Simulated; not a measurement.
C3H7BO can be A, `BCC(C)=O`, or B, `B/C(O)=C/C`.

Program: an electronic-structure code. Geometries: PBE0-D4/def2-TZVP. ΔE: electronic, gas phase. CBS: MP2 limit from def2 TZ/QZ plus the TZ coupled-cluster correction, frozen cores. Functionals use def2-TZVPP. B3LYP here is the variant with VWN-RPA as its local correlation; programs differ in this. One conformer a species, not always the lowest.

(1) Which is lower in electronic energy at CCSD(T)/CBS, and by how much? (Estimate.)

(2) Give E(B) − E(A) in kJ/mol with r2SCAN-D4, CCSD(T)/def2-TZVPP, HF/def2-TZVPP, B3LYP, PBE0-D4, B3LYP-D4, B2PLYP. (Best estimate.)

Largest T1 diagnostic: 0.014.

Results:

(1) The calculation gave: A, by 28.7 kJ/mol.

(2) The program gave: r2SCAN-D4 29.3, CCSD(T)/def2-TZVPP 31.5, HF/def2-TZVPP 47.6, B3LYP 26.8, PBE0-D4 28.6, B3LYP-D4 27.1, B2PLYP 30.1. None reverses the order clearly.

In def2-TZVPP, CCSD(T) changes the Hartree–Fock value by −16.2 kJ/mol (the triples alone add −3.5 kJ/mol) and MP2 changes it by −15.7 kJ/mol. From PBE to PBE0 (25 % exact exchange), in def2-TZVPP and without D4, E(B) − E(A) moves by +4.4 kJ/mol.

Wall-clock times of runs on species here (12 atoms): PBE0-D4/def2-TZVPP single point (2 runs), 2.6 to 2.7 s each; CCSD(T)/def2-TZVPP single point (2 runs), 2.6 to 2.7 min each. They ran on 4 threads of Arm Neoverse V1 (where recorded). Some hosts were shared, so the times are rough. The program was a development build.
